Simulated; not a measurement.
Neutral protactinium, 91 electrons, occupied as [Rn] 5f2.5 6d0.5 7s2 (fractional occupations, a model configuration). All-electron calculation, Dirac Kohn-Sham, LDA (Slater exchange, Perdew-Wang correlation), spin-unpolarised, spherical densities, finite nucleus; open shells fill j = l - 1/2 first; Fermi nuclear charge, rms radius 5.6995 fm. Program: a radial shooting solver on a logarithmic mesh with Libxc functionals.

Radial electron density D(r) = 4 pi r^2 rho(r):

r (bohr),D(r) (e/bohr)
0.001256,29.02
0.001485,35.82
0.001757,43.88
0.002062,52.77
0.002439,63.37
0.002885,75.15
0.003386,87.18
0.004005,100.2
0.0047,112.3
0.00556,123.8
0.006577,132.9
0.007718,138.4
0.00913,140.3
0.0108,138.0
0.01267,133.0
0.01499,126.9
0.01774,123.3
0.02081,125.1
0.02462,134.2
0.02912,149.5
0.03418,164.9
0.04043,174.9
0.04782,172.8
0.05612,160.6
0.06639,146.0
0.07853,141.9
0.09216,152.0
0.109,166.9
0.1279,167.8
0.1513,146.5
0.179,116.9
0.2101,103.8
0.2485,111.9
0.294,121.6
0.345,111.4
0.4081,82.29
0.4828,54.84
0.5665,42.02
0.6702,37.59
0.7928,32.47
0.9303,24.78
1.101,17.25
1.302,12.49
1.528,9.673
1.807,7.098
2.138,4.664
2.509,2.875
2.968,1.742
3.483,1.174
4.12,0.8109
4.873,0.5193
5.719,0.2898
6.765,0.1258
8.003,0.04189
9.391,0.01118
11.11,0.002049
13.14,0.0002708

D(r) has 4 maxima, at r = 0.00906, 0.0428, 0.119, 0.296 bohr, and minima at 0.0183, 0.0755, 0.212 bohr, inside which lie 2.06, 10.91, 30.10 electrons.

The calculation behind this took 0.21 s of wall time on one thread (processor not recorded).
